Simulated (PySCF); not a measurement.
Results of a calculation; reference values are marked as such.
**CH7OSi2**

CH7OSi2 is a small molecule (built as: Si site whose three back bonds go to OSiH3, H, H; end group CH2), neutral, doublet. The structure, one conformer, was relaxed in the gas phase by PBE0-D3(BJ)/def2-SVP. No frequency run checks that it is a minimum.

SMILES: [CH2][SiH2]O[SiH3]

```xyz
11

Si   -0.457    1.225   -0.187
O     0.902    0.276   -0.268
Si    1.572   -1.162    0.203
C    -1.982    0.187   -0.263
H    -0.409    2.186   -1.330
H    -0.437    2.015    1.085
H     1.547   -1.295    1.692
H     0.813   -2.307   -0.389
H     2.982   -1.206   -0.275
H    -1.959   -0.898   -0.412
H    -2.987    0.617   -0.185
```
Atoms count from 1 in this order.

EPR values by unrestricted B3LYP, IGLO-III on C O Si, pcH-1 on H.

(1) Predict g and the largest hyperfine couplings. Where does the spin sit?

(2) How do the isotropic couplings move with BHandHLYP?

Results:

(1) g = 2.0023, 2.0028, 2.0029. The spin sits on C4 (104 %, bonded to 1 Si + 2 H) by Mulliken populations.
```json
{"atom": "C4", "isotope": "13C", "isotropic (MHz)": "74.1", "dipolar, principal values (MHz)": "-74.5, -74.4, 149.0"}
{"atom": "H10", "isotope": "1H", "isotropic (MHz)": "-58.1", "dipolar, principal values (MHz)": "-36.2, -0.7, 36.9"}
{"atom": "H11", "isotope": "1H", "isotropic (MHz)": "-57.2", "dipolar, principal values (MHz)": "-36.0, -1.1, 37.1"}
{"atom": "H5", "isotope": "1H", "isotropic (MHz)": "70.1", "dipolar, principal values (MHz)": "-3.4, -1.8, 5.2"}
{"atom": "H6", "isotope": "1H", "isotropic (MHz)": "61.4", "dipolar, principal values (MHz)": "-3.3, -2.1, 5.4"}
{"atom": "Si1", "isotope": "29Si", "isotropic (MHz)": "54.7", "dipolar, principal values (MHz)": "-2.1, 0.6, 1.6"}
```

(2) C4 74.1 to 95.2 MHz, H10 -58.1 to -67.4 MHz, H11 -57.2 to -66.1 MHz, H5 70.1 to 62.3 MHz.

The 2 runs behind this took 66 s in all, one thread each of Arm Neoverse V1 on a shared host, launched as `OMP_NUM_THREADS=1 python cluster_run.py task.json out`.
